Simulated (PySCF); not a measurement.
**Checking a proposed structure**

A compound C5H8O2 gives the data below (simulated from a calculation) and was assigned the structure `COC(=O)C1CC1`.

13C{1H} NMR (computed): δ 167.3 (C), 69.3 (CH2), 32.1 (CH2), 25.1 (CH2), 23.3 (CH2).

1H NMR (400 MHz, computed): δ 4.19 (m, 2H), 2.25 (m, 2H), 1.61 (m, 2H), 1.47 (m, 2H).

[PySCF: shieldings: GIAO PBE0/pcSseg-1; J couplings at B3LYP/pcJ-1 (without the spin–dipole term); geometry from PBE0-D3(BJ)/def2-SVP; one averaged value for each set of equivalent atoms; no solvent; no relativistic terms; one computed conformer]

Shifts are taken against calculated references (same method and geometry level): TMS for 1H (σref 31.27), 13C (σref 184.41).

(1) Compare with the shifts computed for the proposed structure, pairing carbons in order of shift.

(2) Which isomer fits?

Answers

(1) Atom-mapped SMILES (the numbers label the heavy atoms): `[CH3:1][O:2][C:3](=[O:4])[CH:5]1[CH2:6][CH2:7]1`. Hydrogens are named by the atom that carries them.

| atom | computed for proposal | given list | difference |
| --- | --- | --- | --- |
| C3 | 180.4 | 167.3 | +13.1 |
| C1 | 52.3 | 69.3 | -17.0 |
| C5 | 13.5 | 32.1 | -18.6 |
| C6 | 10.8 | 25.1 | -14.3 |
| C7 | 10.8 | 23.3 | -12.5 |

The rms difference is 15.2 ppm and the largest -18.6 ppm at C5 (three-membered-ring carbon). The proposal also would give 4 carbon signals, not 5. The carbon types in order of shift don't match either: C, CH3, CH, CH2, CH2 for the proposal against C, CH2, CH2, CH2, CH2 in the data. The proposal doesn't fit.

(2) delta-valerolactone.

Carbon types of the structure: 1 × C, 4 × CH2, which accounts for all hydrogens. δC 167.3: ester carbonyl carbon; it is a carbonyl in resonance with an O or N lone pair, the region of acids, esters and amides. δC 69.3: sp3 CH2 bonded to O; the inductive effect lowers its shielding. δC 32.1: sp3 CH2 α to a carbonyl; the adjacent C=O deshields it moderately. δC 25.1, 23.3: sp3 CH2 in a ring; a saturated carbon with 2 carbon neighbours and no heteroatom attached.

Other isomers checked: O=C1CCOCC1 (rms 28.2 ppm); C=COC(=O)CC (rms 47.1 ppm).

The data come from this structure; uniqueness wasn't tested.

Splittings below 1 Hz are ignored in the labels, and close J values are merged. Couplings among chemically equivalent protons are left out too, so labels in AA′BB′ or AA′XX′ sets are apparent multiplicities. Unscaled 3J(H,H) at this level run about 10 % above measured values. Shifts are as computed. Against solution values, carbons near 30 ppm lie about +2 ppm off and those near 130 ppm about +5 ppm. Of 1211 compounds with measured shifts, 218 miss one by over three times the rms of a fit or turn the order of signals round; such compounds aren't used in these exercises.

Wall time of the runs with 15 atoms in the input: PBE0/pcSseg-1 NMR shielding (4 runs), 9.6 to 16 s each; B3LYP/pcJ-1 indirect spin-spin coupling, 37 s. They ran on one thread (processor not recorded). This isn't a like-for-like benchmark.
